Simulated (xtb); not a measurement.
xtb input (GFN2-xTB):

```bash
xtb mol.xyz --gfn 2 --sp --chrg 1 --uhf 0
```
mol.xyz:
```
2

Zn    -0.00000000    -0.00000000    -1.53611285
I      0.00000000     0.00000000     0.86949784
```

End of the output:

```
         :::::::::::::::::::::::::::::::::::::::::::::::::::::
         ::                     SUMMARY                     ::
         :::::::::::::::::::::::::::::::::::::::::::::::::::::
         :: total energy              -3.871553321909 Eh    ::
         :: gradient norm              0.007898411153 Eh/a0 ::
         :: HOMO-LUMO gap              1.658114410656 eV    ::
         ::.................................................::
         :: SCC energy                -3.879749478521 Eh    ::
         :: -> isotropic ES            0.204186924635 Eh    ::
         :: -> anisotropic ES         -0.000880898164 Eh    ::
         :: -> anisotropic XC         -0.006354797802 Eh    ::
         :: -> dispersion             -0.001086595444 Eh    ::
         :: repulsion energy           0.008196156612 Eh    ::
         :: add. restraining           0.000000000000 Eh    ::
         :: total charge               1.000000000000 e     ::
         :::::::::::::::::::::::::::::::::::::::::::::::::::::

           -------------------------------------------------
          |                Property Printout                |
           -------------------------------------------------

    * Orbital Energies and Occupations

         #    Occupation            Energy/Eh            Energy/eV
      -------------------------------------------------------------
         1        2.0000           -1.0519688             -28.6255
         2        2.0000           -0.8266490             -22.4943
         3        2.0000           -0.7375945             -20.0710
         4        2.0000           -0.7375945             -20.0710 (HOMO)
         5                         -0.6766599             -18.4129 (LUMO)
         6                         -0.4060257             -11.0485
         7                         -0.4060257             -11.0485
         8                         -0.3163526              -8.6084
         9                         -0.3163526              -8.6084
        10                         -0.3029377              -8.2434
        11                         -0.3013082              -8.1990
        12                         -0.3013082              -8.1990
        13                          0.5224056              14.2154
      -------------------------------------------------------------
                  HL-Gap            0.0609346 Eh            1.6581 eV
Note: The following floating-point exceptions are signalling: IEEE_DENORMAL
normal termination of xtb
             Fermi-level           -0.7068296 Eh          -19.2338 eV

     #   Z          covCN         q      C6AA      α(0)
     1  30 Zn       0.836     0.512   253.443    37.009
     2  53 I        0.836     0.488   337.992    31.737

 Mol. C6AA /au·bohr⁶  :       1156.657925
 Mol. C8AA /au·bohr⁸  :      98639.993699
 Mol. α(0) /au        :         68.746125

Wiberg/Mayer (AO) data.
largest (>0.10) Wiberg bond orders for each atom

 ---------------------------------------------------------------------------
     #   Z sym  total        # sym  WBO       # sym  WBO       # sym  WBO
 ---------------------------------------------------------------------------
     1  30 Zn   1.488 --     2 I    1.488
     2  53 I    1.488 --     1 Zn   1.488
 ---------------------------------------------------------------------------

Topologies differ in total number of bonds
Writing topology from bond orders to xtbtopo.mol

molecular dipole:
                 x           y           z       tot (Debye)
 q only:        0.000       0.000      -0.684
   full:        0.000       0.000      -2.783       7.074
molecular quadrupole (traceless):
                xx          xy          yy          xz          yz          zz
 q only:       -2.816       0.000      -2.816       0.000       0.000       5.631
  q+dip:       -3.113       0.000      -3.113      -0.000      -0.000       6.226
   full:       -3.122       0.000      -3.122      -0.000       0.000       6.243

           -------------------------------------------------
          | TOTAL ENERGY               -3.871553321909 Eh   |
          | GRADIENT NORM               0.007898411153 Eh/α |
          | HOMO-LUMO GAP               1.658114410656 eV   |
           -------------------------------------------------

------------------------------------------------------------------------
------------------------------------------------------------------------
 total:
 SCF:
```
